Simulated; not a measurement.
A set of 12 reactions (redistribution), with CCSD(T)/CBS values in kJ/mol:

```
                                                                                   reaction      ΔE
          `[NH2][Sc]([NH2])[OH]` + `C[SiH2]C(F)Cl` → `[NH2][Sc]([OH])[Cl]` + `C[SiH2]C(N)F`  -144.2
                              `[F][AlH][CH2]S` + `[SiH3]NP` → `[F][AlH][PH2]` + `[SiH3]NCS`     2.2
                `FC[NH][ZnH]` + `NC([SiH3])[SiH2]Cl` → `N[CH]([SiH3])[ZnH]` + `FCN[SiH2]Cl`    -1.5
                           `CN[SiH](C)O` + `[F][AlH][PH2]` → `C[SiH](O)P` + `C[NH][AlH][F]`     1.1
                  `C[O][In]([CH3])[Cl]` + `O[SiH](F)S` → `C[O][In]([F])[Cl]` + `C[SiH](O)S`   101.3
`[SiH3]/C=C/C[SiH3]` + `F[CH](F)[AlH][SiH3]` → `F[CH]([SiH3])[AlH][SiH3]` + `FC/C=C/[SiH3]`    30.5
                   `OB(O)[Te][SiH3]` + `[SiH3][SiH3]` → `OB(O)[TeH]` + `[SiH3][SiH2][SiH3]`    60.1
                              `OPN[SiH3]` + `CC[SiH2][SeH]` → `OP[SiH2][SeH]` + `CCN[SiH3]`    86.9
                          `OPN[SiH3]` + `C#C[SiH2][GaH2]` → `OP[SiH2][GaH2]` + `C#CN[SiH3]`    69.7
                              `CB(S)C(N)F` + `[SiH3][SiH3]` → `CB([SiH3])S` + `NC(F)[SiH3]`    38.0
   `[OH][Al]([Br])[O][SiH3]` + `C[Si](C)(P)Cl` → `[SiH3][O][Al]([Cl])[Br]` + `C[Si](C)(O)P`    -9.0
            `[NH2][Al]([OH])[OH]` + `[OH][InH][F]` → `[NH2][AlH][OH]` + `[OH][In]([OH])[F]`   116.8
```

Calculated with an electronic-structure code (gas phase, PBE0-D4/def2-TZVP geometries, no zero-point term in ΔE). CCSD(T)/CBS adds triple-zeta CCSD(T) − MP2 to the extrapolated MP2 energy (def2 sets, frozen cores). This one scheme is used for every species. Double bonds are as drawn, so ΔE can hold a change between cis and trans. Functionals use def2-TZVPP. Elements past krypton have def2 core potentials. For Br, Ga, In, Sc, Se, Te outer-core shells are correlated without core-valence functions, which leaves a few kJ/mol of doubt a bond. Scalar relativity is left out up to krypton. One conformer a species, not always the lowest. Close contacts that the SMILES don't draw, and that count in the energies: Al···F 1.99 Å in `F[CH](F)[AlH][SiH3]`; Ga···O 2.19 Å in `OP[SiH2][GaH2]`.

Give the mean, mean absolute and largest difference (level minus CCSD(T)/CBS, kJ/mol) for: r2SCAN-D4, ωB97X-V, ωB97M-V, B2PLYP, PBE, r2SCAN, PBE0, MP2/def2-TZVPP, SCS-MP2/def2-TZVPP, CCSD(T)/def2-TZVPP, MP2/def2-QZVPP, SCS-MP2/def2-QZVPP, HF/CBS(def2), MP2/CBS(def2). (Estimate.)

The calculation gave: 
| level | mean | mean absolute | largest |
| --- | --- | --- | --- |
| r2SCAN-D4 | -3.1 | 5.6 | -16.2 |
| ωB97X-V | -2.3 | 3.4 | -8.9 |
| ωB97M-V | 0.2 | 2.4 | -5.8 |
| B2PLYP | -1.0 | 1.7 | -5.2 |
| PBE | -6.8 | 7.6 | -22.4 |
| r2SCAN | -3.3 | 5.6 | -15.6 |
| PBE0 | -5.1 | 6.1 | -19.2 |
| MP2/def2-TZVPP | 2.8 | 3.6 | 7.5 |
| SCS-MP2/def2-TZVPP | 1.9 | 2.9 | 7.3 |
| CCSD(T)/def2-TZVPP | -0.4 | 2.0 | -3.8 |
| MP2/def2-QZVPP | 3.3 | 3.9 | 9.5 |
| SCS-MP2/def2-QZVPP | 2.3 | 3.3 | 10.7 |
| HF/CBS(def2) | -0.4 | 8.3 | -23.0 |
| MP2/CBS(def2) | 3.3 | 3.8 | 11.1 |

The largest T1 diagnostic in the set is 0.017, for `[OH][In]([OH])[F]` (customary mark 0.02).

CCSD(T)/CBS is a level of theory with its own doubt, and the functionals carry their triple-zeta basis error, so these figures describe this set and don't rank the functionals.

Wall-clock times of runs on species here (5 to 15 atoms): PBE0-D4/def2-TZVPP single point (45 runs), 1.3 to 10 s each on 2 to 4 threads, plus one NVIDIA H100 GPU for one of the runs; CCSD(T)/def2-QZVPP single point (2 runs), 4.5 to 10 s each on one NVIDIA H100 GPU, with 2 threads; B97M-V/def2-TZVPP single point (31 runs), 2.9 to 21 s each on 2 to 4 threads; wB97M-V/def2-TZVPP single point (45 runs), 4.2 to 24 s each on 2 to 4 threads, plus one NVIDIA H100 GPU for one of the runs; PBE0-D4/def2-TZVP relaxation (45 runs), 6 s to 2.4 min each on 2 to 4 threads, plus one NVIDIA H100 GPU for 2 of the runs; CCSD(T)/def2-TZVPP single point (43 runs), 4.3 s to 20 min each on 2 to 4 threads, plus one NVIDIA H100 GPU for 4 of the runs. They ran on various AMD EPYC, Arm Neoverse and Intel Xeon processors (where recorded). Some hosts and some GPUs were shared, and the program was a development build.
